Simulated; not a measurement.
Values are calculated unless marked as measured or tabulated.
Ra+, configuration [Rn] 7s1.

Level of theory: non-relativistic Kohn-Sham, LDA (Slater exchange, Perdew-Wang correlation), spin-unpolarised, spherical densities, point nucleus; relativity is left out, which matters for an element this heavy (a radial shooting solver on a logarithmic mesh with Libxc functionals).

Energy parts (eV):
part                       energy
total                  -628269.13
kinetic                 628084.87
electron-nucleus      -1491270.63
Hartree                 245678.68
exchange-correlation    -10762.05

Orbitals (lengths in bohr, moments of r in powers of bohr; r(max) is where P^2 peaks):
orbital  occ.  eigenvalue (eV)   r(max)      <r>      <r^2>       <r^4>
1s          2        -91510.05  0.01142  0.01720  0.0003951   3.929e-07
2s          2        -15709.05  0.06186  0.07210   0.006089  0.00006198
2p          6        -15176.03  0.04788  0.06082   0.004475  0.00003850
3s          2        -3886.545   0.1678   0.1803    0.03699    0.002027
3p          6        -3627.788   0.1573   0.1711    0.03382    0.001766
3d         10        -3142.969   0.1228   0.1486    0.02571    0.001140
4s          2        -944.8048   0.3683   0.3885     0.1697     0.04099
4p          6        -827.6755   0.3655   0.3889     0.1713     0.04269
4d         10        -609.6283   0.3539   0.3876     0.1727     0.04595
4f         14        -309.5667   0.3039   0.3806     0.1702     0.05243
5s          2        -199.5676   0.7720   0.8206     0.7520      0.7965
5p          6        -156.2472   0.8008   0.8626     0.8348       1.002
5d         10         -82.0272   0.8784   0.9852      1.104       1.865
6s          2         -33.8499    1.700    1.873      3.920       22.21
6p          6         -22.4714    1.888    2.134      5.121       39.29
7s          1          -7.1914    4.214    4.671      24.30       847.4

The highest occupied level is 7s at -7.191 eV. The electron density at the nucleus is 4.904e+05 e/bohr^3. Summed over all electrons, <r^2> = 86.46 bohr^2, which gives a Langevin (diamagnetic) susceptibility term of -68.5 x 10^-6 cm^3/mol.

Timing: the calculation behind this took 0.13 s on one thread (processor not recorded).
